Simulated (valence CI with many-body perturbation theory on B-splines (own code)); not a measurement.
# Valence orbitals of Lr29+

Calculated by configuration interaction combined with many-body perturbation theory (CI+MBPT): six valence electrons over a frozen Dirac-Fock core [Xe] 4f14, a basis of 7 s, 7 p, 8 d, 6 f, 4 g, 1 h functions for each j, with the one-electron correlation potential Σ1 (screened to all orders), the two-electron term Σ2, the three-electron term Σ3, Breit, model QED; selected single and double excitations, second order for the rest, scaled by the run's own slope (own B-spline code, finite nucleus).

No measured spectrum was set against this ion. As an estimate, large intervals hold to a few tenths of a per cent, small ones and those within an open d or f shell to about a per cent. Not all symmetries were solved, so the list stops early. Among the levels kept, up to 510 cm⁻¹ of a level comes from second order outside the variational space, and about a tenth of that is noise between levels of different J, which matters for small intervals. Only levels of the ground parity were solved; by the run's estimate the other parity begins above the list, which can be wrong where configurations are misplaced.

These are the spectroscopic orbitals of the CI (the correlating ones are not listed), shaped by the core and the other valence electrons. h is the expectation value of the core's Dirac-Fock operator, without the valence repulsion; Σ1 is computed up to l = 3 at one energy for each symmetry, that of its lowest orbital but kept below the first core excitation, so for empty shells it is not the orbital's own correlation shift; Breit and QED include the response of the core.

| Orbital | h (hartree) | Σ1 (cm⁻¹) | Breit (cm⁻¹) | QED (cm⁻¹) | ⟨r⟩ (bohr) |
| --- | --- | --- | --- | --- | --- |
| 6s1/2 | -31.219 | -14770 | 4764 | 3803 | 0.9037 |
| 7s1/2 | -20.557 | -5791 | 2537 | 2029 | 1.378 |
| 8s1/2 | -14.601 | -3030 | 1481 | 1205 | 1.953 |
| 6p1/2 | -29.572 | -14090 | 7101 | 531 | 0.9324 |
| 7p1/2 | -19.654 | -5864 | 3888 | 295 | 1.419 |
| 8p1/2 | -14.05 | -3138 | 2274 | 179 | 2.008 |
| 6p3/2 | -27.259 | -9812 | 3020 | 628 | 1.020 |
| 7p3/2 | -18.403 | -4475 | 1737 | 363 | 1.520 |
| 8p3/2 | -13.292 | -2494 | 1255 | 225 | 2.127 |
| 5d3/2 | -40.299 | -20170 | 6150 | -765 | 0.6150 |
| 6d3/2 | -24.712 | -8997 | 2717 | -247 | 1.066 |
| 7d3/2 | -16.957 | -4476 | 1504 | -131 | 1.603 |
| 5d5/2 | -39.383 | -18385 | 3562 | -351 | 0.6323 |
| 6d5/2 | -24.282 | -8877 | 1678 | -81.6 | 1.087 |
| 7d5/2 | -16.716 | -4458 | 969 | -40.9 | 1.628 |
| 5f5/2 | -32.837 | -34523 | 1118 | -654 | 0.6767 |
| 6f5/2 | -21.192 | -9831 | 654 | -258 | 1.175 |
| 5f7/2 | -32.605 | -29767 | -3.3 | -495 | 0.6839 |
| 6f7/2 | -21.072 | -9293 | 132 | -188 | 1.183 |
| 5g7/2 | -26.446 |  | -475 | -310 | 0.7384 |
| 5g9/2 | -26.42 |  | -874 | -275 | 0.7405 |

Among the shells of the start configuration 5d6, Σ1 is largest in size for 5d3/2, where it is 0.23 % of h.

Lowest root of each symmetry, sizes in configuration state functions:

```
J  Parity  Roots  Reference  Variational  Second order  Change by selected CI (cm⁻¹)  Change by second order (cm⁻¹)
0    even      5          9        25639        869315                        -36234                            -45
1    even      4         15        33799       2217956                        -30456                           -102
2    even      8         25        33336       3914202                        -31144                           -362
3    even      6         23        31369       4293222                        -28590                           -364
4    even      7         19        32441       5262046                        -28886                           -497
5    even      2         10        30127       3973414                        -29617                           -334
```

The calculation behind this needed 44 min (wall time) on one thread of Intel Xeon at 2.3 GHz. The host was shared, so the time is rough.
